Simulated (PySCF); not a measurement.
**Small edits and their spectra**

Starting compound: `Cc1ccoc1N([SiH3])[SiH3]`, C₅H₁₁NOSi₂.

1H NMR (400 MHz, computed): δ 7.02 (m, 1H), 6.43 (m, 1H), 4.93 (s, 6H), 2.39 (s, 3H). 13C{1H} NMR (computed): δ 158.2 (C), 137.0 (CH), 123.0 (CH), 101.0 (C), 12.8 (CH3).

How the numbers were obtained: structure optimised with GFN2-xTB, σ from GIAO-PBE0/pcSseg-1, in PySCF 2.14 (rapidly exchanging positions averaged, one computed conformer, non-relativistic, no solvent model).

Chemical shifts δ = σref − σ; 1H (σref 31.72) and 13C (σref 186.93) against TMS, all at this level. Where no couplings were computed, multiplicities follow the n + 1 count of equivalent neighbours, and m marks all less simple cases (inequivalent or close neighbours, rings, F or P nearby). Shifts are as computed. Against solution values, carbons near 30 ppm lie about +3 ppm off and those near 130 ppm about +5 ppm. Of 1309 compounds with measured shifts, 239 miss one by over three times the rms of a fit or turn the order of signals round; such compounds aren't used in these exercises.

Problem. What are the spectra after this edit: CH2 inserted into a C-C bond, giving `CCc1ccoc1N([SiH3])[SiH3]`?

Solution. 1H NMR (400 MHz, computed): δ 7.02 (m, 1H), 6.46 (m, 1H), 4.91 (s, 6H), 2.68 (q, 2H), 1.14 (t, 3H). 13C{1H} NMR (computed): δ 157.4 (C), 136.9 (CH), 122.6 (CH), 109.6 (C), 23.0 (CH2), 19.4 (CH3).

Problem. What are the spectra after this edit: C replaced by Si, giving `[SiH3]c1ccoc1N([SiH3])[SiH3]`?

Solution. 1H NMR (400 MHz, computed): δ 7.12 (m, 1H), 6.50 (m, 1H), 4.93 (s, 6H), 4.64 (s, 3H). 13C{1H} NMR (computed): δ 169.2 (C), 138.3 (CH), 126.2 (CH), 84.9 (C).

Problem. What are the spectra after this edit: ring closed by a new Si-C bond, giving `[SiH3]N1[SiH2]Cc2ccoc21`?

Solution. 1H NMR (400 MHz, computed): δ 6.88 (m, 1H), 6.62 (m, 1H), 5.52 (m, 2H), 4.80 (s, 3H), 2.18 (m, 2H). 13C{1H} NMR (computed): δ 168.4 (C), 138.3 (CH), 118.6 (CH), 105.4 (C), 7.9 (CH2).

Cost: 4 timed runs behind this (PBE0/pcSseg-1 NMR shielding; inputs of 18 to 23 atoms) took 77 s to 2.4 min of wall time each, on one thread of Arm Neoverse N1. The hosts were shared, so the times are rough.
